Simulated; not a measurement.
Reaction (redistribution): `OC[B](Cl)[GeH3]` + `C=[CH][Ge]([F])([F])[F]` → `[F][Ge]([F])([F])[GeH3]` + `C=CB(Cl)CO`

Isolated molecules relaxed with PBE0-D4/def2-TZVP; ΔE leaves out vibrations. CBS: MP2 limit from def2 TZ/QZ plus the TZ coupled-cluster correction, frozen cores. Functionals use def2-TZVPP. B3LYP here is the variant with VWN-RPA as its local correlation; programs differ in this. For Ge outer-core shells are correlated without core-valence functions, which leaves a few kJ/mol of doubt a bond. Scalar relativity is left out up to krypton. Each species was taken in one conformer, which may not be the lowest.

```
             level  ΔE (eV)
          B3LYP-D4    -0.78
     HF/def2-TZVPP    -0.70
    MP2/def2-TZVPP    -0.65
SCS-MP2/def2-TZVPP    -0.65
SCS-MP2/def2-QZVPP    -0.67
      HF/CBS(def2)    -0.74
     MP2/CBS(def2)    -0.67
    CCSD/CBS(def2)    -0.64
```

Question: What does CCSD(T)/CBS give? (Best estimate.)

Answer: the program gave: -0.64 eV. The listed levels differ from it by -0.14, -0.06, -0.01, -0.01, -0.03, -0.10, -0.03, 0.00 eV.

Largest T1 diagnostic among the species: 0.013.

In def2-TZVPP, CCSD(T) changes the Hartree–Fock value by +0.09 eV (the triples alone add +0.00 eV) and MP2 changes it by +0.05 eV.

CCSD(T)/CBS has its own doubt, a few kJ/mol and more with outer-core shells, so smaller differences from it don't rank the levels.

Wall-clock times of runs on species here (8 to 12 atoms): PBE0-D4/def2-TZVPP single point (4 runs), 2.2 to 4.7 s each; MP2/def2-QZVPP single point (4 runs), 20 to 45 s each; PBE0-D4/def2-TZVP relaxation (4 runs), 21 to 85 s each; CCSD(T)/def2-TZVPP single point (4 runs), 3 to 6.3 min each. They ran on 4 threads of various Arm Neoverse and Intel Xeon processors. The hosts were shared with other jobs. The program was a development build.
